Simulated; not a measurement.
Born–Oppenheimer molecular dynamics of FH6OPSi (10 atoms, charge 0, multiplicity 1). It starts at the highest image of a converged band. Of that band: Neighbouring images differ by up to 2.1 eV, so the band resolves the path poorly. A vibrational analysis at the climbing image gives one clearly imaginary mode, 1313i cm⁻¹: a first-order saddle point.

The calculation used RKS PBE0-D4/6-31G*.

```
ensemble                      : NVE (velocity Verlet)
time step                     : 0.5 fs
steps asked                   : 200
starting velocities drawn for : 100 K
seed                          : 5981
```

Frames 1 fs apart, positions in Å.

Velocities at 45.0 fs (Å/ps):

```
Si -10.11 13.89 -14.85
H 1.77 17.99 0.00
F -11.27 -4.13 8.75
H -11.03 13.06 -21.17
O 6.89 6.84 3.28
H 21.47 25.54 33.23
P 9.90 -14.03 5.16
H 11.07 -12.88 33.83
H 11.85 35.31 25.06
H 45.37 -65.59 -32.62
```

```xyz
10
Properties=species:S:1:pos:R:3 time_fs=45.0 energy_less_start_eV=-2.207 T=2234
Si -0.247 0.249 -0.095
H -0.393 0.676 1.450
F 1.340 0.190 -0.517
H -0.908 1.300 -0.909
O -0.891 -1.223 -0.500
H -0.499 -2.012 -0.136
P 1.781 -2.414 1.190
H 0.470 -2.947 1.409
H 1.510 -1.839 -0.081
H 1.493 -1.268 2.174
10
Properties=species:S:1:pos:R:3 time_fs=46.0 energy_less_start_eV=-2.343 T=2364
Si -0.257 0.263 -0.109
H -0.390 0.691 1.442
F 1.329 0.186 -0.508
H -0.919 1.312 -0.930
O -0.884 -1.216 -0.497
H -0.476 -1.988 -0.101
P 1.791 -2.428 1.195
H 0.482 -2.961 1.442
H 1.522 -1.803 -0.054
H 1.540 -1.338 2.134
10
Properties=species:S:1:pos:R:3 time_fs=47.0 energy_less_start_eV=-2.383 T=2401
Si -0.267 0.277 -0.123
H -0.385 0.700 1.418
F 1.317 0.182 -0.499
H -0.929 1.321 -0.952
O -0.878 -1.208 -0.494
H -0.454 -1.964 -0.065
P 1.801 -2.442 1.201
H 0.496 -2.974 1.472
H 1.534 -1.768 -0.021
H 1.587 -1.410 2.086
10
Properties=species:S:1:pos:R:3 time_fs=48.0 energy_less_start_eV=-2.273 T=2296
Si -0.277 0.291 -0.137
H -0.377 0.703 1.379
F 1.305 0.179 -0.490
H -0.940 1.328 -0.974
O -0.872 -1.200 -0.490
H -0.433 -1.940 -0.028
P 1.811 -2.457 1.207
H 0.511 -2.987 1.500
H 1.546 -1.734 0.016
H 1.634 -1.472 2.041
10
Properties=species:S:1:pos:R:3 time_fs=49.0 energy_less_start_eV=-2.142 T=2173
Si -0.286 0.305 -0.151
H -0.369 0.703 1.328
F 1.293 0.176 -0.482
H -0.949 1.332 -0.996
O -0.866 -1.192 -0.487
H -0.415 -1.911 0.006
P 1.822 -2.472 1.212
H 0.527 -3.000 1.523
H 1.556 -1.704 0.056
H 1.678 -1.508 2.015
10
Properties=species:S:1:pos:R:3 time_fs=50.0 energy_less_start_eV=-2.189 T=2217
Si -0.296 0.319 -0.164
H -0.360 0.699 1.270
F 1.280 0.174 -0.473
H -0.958 1.334 -1.018
O -0.860 -1.185 -0.484
H -0.402 -1.876 0.038
P 1.832 -2.489 1.216
H 0.543 -3.012 1.542
H 1.566 -1.677 0.098
H 1.716 -1.507 2.018
10
Properties=species:S:1:pos:R:3 time_fs=51.0 energy_less_start_eV=-2.327 T=2347
Si -0.306 0.333 -0.177
H -0.353 0.697 1.212
F 1.268 0.172 -0.464
H -0.966 1.334 -1.042
O -0.855 -1.177 -0.480
H -0.393 -1.837 0.066
P 1.843 -2.507 1.220
H 0.559 -3.022 1.558
H 1.573 -1.655 0.139
H 1.752 -1.474 2.050
10
Properties=species:S:1:pos:R:3 time_fs=52.0 energy_less_start_eV=-2.334 T=2353
Si -0.315 0.347 -0.190
H -0.349 0.697 1.164
F 1.256 0.170 -0.456
H -0.975 1.333 -1.067
O -0.849 -1.170 -0.477
H -0.387 -1.798 0.091
P 1.855 -2.526 1.223
H 0.573 -3.030 1.570
H 1.577 -1.637 0.177
H 1.786 -1.423 2.099
10
Properties=species:S:1:pos:R:3 time_fs=53.0 energy_less_start_eV=-2.196 T=2223
Si -0.324 0.361 -0.204
H -0.348 0.704 1.134
F 1.245 0.169 -0.448
H -0.983 1.331 -1.093
O -0.845 -1.163 -0.474
H -0.383 -1.760 0.117
P 1.866 -2.545 1.227
H 0.585 -3.036 1.579
H 1.579 -1.623 0.212
H 1.820 -1.371 2.152
10
Properties=species:S:1:pos:R:3 time_fs=54.0 energy_less_start_eV=-2.041 T=2074
Si -0.334 0.374 -0.218
H -0.350 0.718 1.126
F 1.234 0.169 -0.440
H -0.991 1.329 -1.122
O -0.841 -1.156 -0.470
H -0.378 -1.726 0.145
P 1.878 -2.563 1.231
H 0.593 -3.040 1.585
H 1.577 -1.613 0.243
H 1.854 -1.332 2.201
10
Properties=species:S:1:pos:R:3 time_fs=55.0 energy_less_start_eV=-1.941 T=1978
Si -0.343 0.388 -0.233
H -0.358 0.741 1.138
F 1.224 0.168 -0.433
H -1.000 1.327 -1.152
O -0.838 -1.148 -0.468
H -0.372 -1.697 0.174
P 1.891 -2.581 1.236
H 0.598 -3.040 1.591
H 1.572 -1.608 0.270
H 1.888 -1.311 2.241
10
Properties=species:S:1:pos:R:3 time_fs=56.0 energy_less_start_eV=-1.893 T=1931
Si -0.352 0.400 -0.248
H -0.370 0.771 1.164
F 1.214 0.169 -0.426
H -1.008 1.326 -1.185
O -0.835 -1.141 -0.465
H -0.368 -1.671 0.203
P 1.903 -2.599 1.241
H 0.599 -3.038 1.594
H 1.565 -1.608 0.293
H 1.922 -1.312 2.269
```

Of the whole run (100 fs, mean temperature of the second half 2211 K): The conserved energy stayed within 0.6 meV per atom of its start (net change 0.026 meV per atom), so the integration is sound. The kinetic energy rose, since the run started high on the potential surface and went downhill. It ends in pieces (FH3OSi + H3P), so much of that is their flight and rotation, not heat. A run of 0.1 ps of so small a system gives no equilibrium averages. The orbitals stay closed-shell, which can raise the energy where a bond breaks towards radicals; this wasn't checked here.

Run time: 12 min on 1 thread of Arm Neoverse V1 (shared host), peak memory 0.18 GiB.
